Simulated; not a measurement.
`C[Si](C)(F)F` + NH₃ → `C[Si](C)(N)F` + H–F at 400 K and 1 bar (ligand exchange at the Si–F bond).

Computed with an electronic-structure code on PBE0-D4/def2-TZVP structures; ΔE is electronic, products minus reactants. CBS: MP2 limit from def2 TZ/QZ plus the TZ coupled-cluster correction, frozen cores. This one scheme is used for every species. Each species was taken in one conformer, which may not be the lowest.

```json
{"species": "`C[Si](C)(F)F`", "CCSD(T)/CBS energy (Eh)": "-568.55831", "H − E (kJ/mol)": "243.3", "S (J/(mol·K))": "373.5"}
{"species": "NH₃", "CCSD(T)/CBS energy (Eh)": "-56.50880", "H − E (kJ/mol)": "104.2", "S (J/(mol·K))": "203.1"}
{"species": "`C[Si](C)(N)F`", "CCSD(T)/CBS energy (Eh)": "-524.63708", "H − E (kJ/mol)": "308.9", "S (J/(mol·K))": "397.8"}
{"species": "H–F", "CCSD(T)/CBS energy (Eh)": "-100.39570", "H − E (kJ/mol)": "36.5", "S (J/(mol·K))": "182.2"}
```

H − E and S are ideal-gas, rigid-rotor, harmonic terms from PBE0-D4/def2-TZVP, for one conformer and one mirror image of each species. 1 Eh = 2625.50 kJ/mol, R = 8.31446 J/(mol·K).

By hand: ΔE, ΔH, ΔS and ΔG.

ΔE = (-524.63708) + (-100.39570) − (-568.55831) − (-56.50880) = 0.03433 Eh = 90.1 kJ/mol. Δ(H − E) = 308.9 + 36.5 − 243.3 − 104.2 = -2.1, so ΔH = 88.0 kJ/mol. ΔS = 397.8 + 182.2 − 373.5 − 203.1 = 3.4 J/(mol·K). ΔG = 88.0 − 400 × (3.4)/1000 = 86.6 kJ/mol.

By hand: the equilibrium constant, and the temperature at which ΔG would vanish if ΔH and ΔS stayed fixed.

log₁₀ K = −ΔG/(RT ln 10) = -11.3. ΔG = 0 at ΔH/ΔS = 25882 K, far beyond where these terms or the molecules hold.

The number of gas molecules stays the same, so ΔS is small and ΔH decides. A doubt of 5 kJ/mol in ΔE shifts log₁₀ K by 0.7 here. Other conformers and mirror images would add mixing entropy, several J/(mol·K) or more a flexible species. These are equilibria of isolated gas molecules and say nothing of rates. Largest T1 diagnostic: 0.011 (customary marks: 0.02 for closed shells, 0.045 for open ones).

Wall times of runs on species here (2 to 13 atoms): PBE0-D4/def2-TZVP relaxation (4 runs), 0.76 to 46 s each; PBE0-D4/def2-TZVP vibrational analysis (4 runs), 1.2 s to 2.5 min each. They ran on 2 to 4 threads of various AMD EPYC, Arm Neoverse and Intel Xeon processors (where recorded). Some hosts were shared with other jobs. The program was a development build.
